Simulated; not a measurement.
A single point on CH$_{2}$BFTe (`FB1C[Te]1`).

```yaml
crystal:
  periodic: [false, false, false]
  atoms:
    - {symbol: F, position_ang: [-0.133189, -2.083719, 0.395009]}
    - {symbol: B, position_ang: [-0.277624, -0.840388, 0.026285]}
    - {symbol: C, position_ang: [0.409285, 0.511750, 0.095002]}
    - {symbol: Te, position_ang: [-1.563403, 0.473977, -0.993965]}
    - {symbol: H, position_ang: [1.237277, 0.756387, -0.563759]}
    - {symbol: H, position_ang: [0.369753, 1.117895, 0.995229]}
basis:
  gaussian: {orbitals: def2-TZVPP}
hamiltonian: {xc: pbe}
correlation: {method: rpa}
```

```sh
$ dft run in.yaml --threads 2 --pin off --events-out ev --progress --plain --max-ram 4352MiB
```

Output, abridged:

```
Functional definition: PBE
1226 factors; integrals over basis functions are off by at most 1.1e-3 eV
mean field evaluation 1: about -11735.8978 eV, gradient 8.6e1 eV
mean field evaluation 2: about -11735.8965 eV, gradient 8.6e1 eV
mean field evaluation 4: about -11752.7161 eV, gradient 2.3e1 eV
mean field evaluation 8: about -11753.7878 eV, gradient 3.7e-1 eV
mean field evaluation 16: about -11753.7875 eV, gradient 9.3e-4 eV
mean field -11753.78754338 eV, -431.9437252158 hartree, gradient 2.9e-6 eV, S^2 0.000000; 1 other end points of the search recorded, 0 dependent functions left out
7 core orbitals not correlated: weight in the atoms' cores, before any rotation towards them, 1.000 or more for the frozen orbitals, at most 0.000 for the correlated occupied ones
reference -11706.66465509 eV, -430.2119910123 hartree; 16, 16 occupied and 148, 148 virtual orbitals, 1226 factors
Total energy: -11744.32205102 eV, -431.5958747875 hartree
```

Hardware: 2 threads of an Arm Neoverse V1 on a shared host. Wall time 5.5 s, peak host memory 0.35 GiB.
